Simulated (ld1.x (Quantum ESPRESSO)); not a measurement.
## polonium: TM pseudisation with LDA (PZ), fully relativistic reference atom.

Po (Z = 84), norm-conserving Troullier–Martins (Kleinman–Bylander form), made with ld1.x (Quantum ESPRESSO) 7.5 (LDA (PZ), fully relativistic). Core [Xe] 4f14, reference 5d10 6s2 6p4. Waves: 6p (bound): rc 1.70 bohr; 5d (bound): rc 1.45 bohr; 5f channel at -0.2 Ry: rc 1.40 bohr; 6s (bound): rc 1.60 bohr. Local part: the s channel. Core correction: Bessel-smoothed model core, default radius (core density twice the valence density).

Open shells are filled in proportion to 2j + 1 (rel_dist='average').

All-electron outer shells of the reference configuration (LDA (PZ), scalar-relativistic, ld1.x):

```csv
shell,level (eV),outermost node (bohr),outermost maximum (bohr)
5s,-172.13,0.43,0.76
5p,-106.27,0.47,0.83
5d,-33.33,0.50,0.99
6s,-17.20,0.96,1.79
6p,-5.82,1.11,2.30
```

(1) Estimate the cutoffs (Ry, on a coarse ladder) from which the occupation-weighted sum of valence levels, in a spherical-Bessel basis at the reference potential, stays within 10 and 1 mRy of its value at 400 Ry.

(2) Does the potential have ghost states?

(3) Tests: 5d10 6s2 6p3; 5d10 6s2 6p2; 5d10 6s2 6p1; 5d9 6s2 6p4; 5d10 6s2 6p0; 5d10 6s0 6p6; 5d10 6s1 6p4. Which has the largest error in its energy relative to the reference configuration, and how large is it?

Answers

(1) 90 Ry and 140 Ry.

(2) Ghost state, extra bound levels that the all-electron valence spectrum of the same l lacks: p3/2 at -518.9 eV. A true bound ghost makes a file unfit for plane-wave use.

(3) 5d9 6s2 6p4, with -67 meV (all-electron minus pseudo) on +39.65 eV.

The run behind this needed 2.9 s of wall time on one thread (processor not recorded).
